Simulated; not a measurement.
Frontier orbitals of CH3Cl2NSn.

```xyz
8

Cl    0.826   -1.062    2.568
Sn   -0.160    1.001    1.806
Cl    1.684    1.862    0.495
C    -0.244   -0.182   -1.267
N    -0.726   -0.286   -0.105
H     0.457    0.628   -1.467
H    -0.490   -0.881   -2.066
H    -1.346   -1.079    0.035
```

Total charge 0; spin multiplicity 1. Correlated methods include outer-core shells of Sn, which these sets cover unevenly. Sn takes the def2 core potential. The bonds changed during the relaxation, so this is another structure than the one it started from. Geometry: relaxed with PBE0-D4/def2-TZVP. Basis def2-TZVPP, the Gaussian-basis code of the program.

Orbital energies of one run (eV). Highest occupied ones, from the top: -8.24, -9.35, -9.57, -9.85, -10.12, -10.81, -11.53, -12.96, -14.25, -16.08, -17.56, -20.75, -22.85, -23.29. Empty: -0.96, -0.09, 0.57, 1.16, 1.39, 2.74.

**Question.** Which functional gave them?
A. CAM-B3LYP
B. B97M-V
C. r2SCAN0
D. r2SCAN

**Answer.** A. HOMO energies: CAM-B3LYP -8.24, r2SCAN0 -7.22, r2SCAN -6.29, B97M-V -6.18 eV.

Wall times of runs on this molecule (8 atoms): PBE0-D4/def2-TZVPP single point, 2.4 s; B97M-V/def2-TZVPP single point, 4.9 s; PBE0-D4/def2-TZVP relaxation, 29 s; PBE0-D4/def2-TZVP vibrational analysis, 96 s. They ran on 4 threads of Intel Xeon Platinum 8488C. The hosts were shared with other jobs. The program was a development build.
